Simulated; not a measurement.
Results of a calculation; reference values are marked as such.
Species: the palladium ion Pd43+. Configuration: [He] 2s1 (the NIST ground configuration).

Level of theory: Dirac Kohn-Sham, PBE, spin-unpolarised, spherical densities, finite nucleus; Fermi nuclear charge, rms radius 4.5318 fm (a radial shooting solver on a logarithmic mesh with Libxc functionals).

Energy parts (hartree):
part                       energy
total                 -2403.92022
kinetic                2554.38136
electron-nucleus      -5007.50471
Hartree                  82.84522
exchange-correlation    -33.64209

Orbitals (lengths in bohr, moments of r in powers of bohr; <r^-3> diverges for s and p1/2; r(max) is where P^2 peaks):
orbital  occ.  eigenvalue (hartree)  <r^-3>  <1/r>   r(max)
1s1/2       2             -1039.038       -  48.43  0.02061
2s1/2       1             -252.1380       -  11.99   0.1118

The highest occupied level is 2s1/2 at -6861.0 eV. For comparison, the ionisation energy in NIST's Atomic Spectra Database is 6943.1 eV (theoretical). In exact Kohn-Sham theory the highest level is minus the ionisation energy, but local and semilocal functionals leave it too shallow, through self-interaction and a potential that decays too fast; potentials with the right tail come closer. The electron density at the nucleus is 1.249e+05 e/bohr^3.

Beside tabulated values, note that spin-unpolarised runs miss the spin-polarisation part of the exchange energy of open shells.

Cost: the run behind this took 0.04 s on one thread (processor not recorded).
